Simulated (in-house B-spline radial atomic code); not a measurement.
# Removing one electron from Es⁹³⁺

Closed shell [He] 2s2 (2p1/2)2. Computed with an all-electron radial atomic-structure program (B-spline basis): Koopmans values of Dirac-Hartree-Fock plus a diagonal self-energy, in second order or with its direct term screened (direct RPA, with the hole-particle interaction, or full time-dependent Hartree-Fock), linearised in energy; no-pair Dirac-Coulomb Hamiltonian, finite nucleus. Shifts add to the Koopmans value (the ΔSCF shift is orbital relaxation alone); the final value takes TDHF screening with Breit and QED.

The shells are closed in jj coupling only; the real ground state mixes other jj configurations.

Command:
```bash
python run_mb.py task.json out
```
Settings (nuclear radius in fm, box in bohr, cutoff in hartree; a minus after a letter marks j = l - 1/2):
```
basis_form          2
Z                   99
core_configuration  [He] 2s2 2p-2
rms_radius          5.85048
mass_number         252
speed_of_light      137.036
box_radius          1.657
lmax                7
intervals           54
virtual_cutoff      39204.0
```

Cost of the run: 1.6 s on 1 thread of Arm Neoverse V1 (shared host).

Energies in eV:

| subshell | Koopmans | ΔSCF shift | second order | direct RPA | hole-particle | TDHF | Breit + QED | final |
| --- | --- | --- | --- | --- | --- | --- | --- | --- |
| 2p1/2 | 37570.89 | -2.388 | ? | ? | ? | ? | ? | ? |
| 2s1/2 | 38026.06 | -1.478 | -0.599 | -0.557 | -0.649 | -0.650 | -123.202 | 37902.21 |

(1) What does the self-energy do to 2p1/2?

Results:

(1) It shifts the removal energy by -0.168 eV in second order, -0.051 with direct RPA, -0.188 with the hole-particle term and -0.201 with TDHF screening (quasi-particle weight 1.000); Breit and QED add -131.250 eV. The final value is 37439.44 eV, against 37400 ± 400 eV (NIST, tabulated theory).
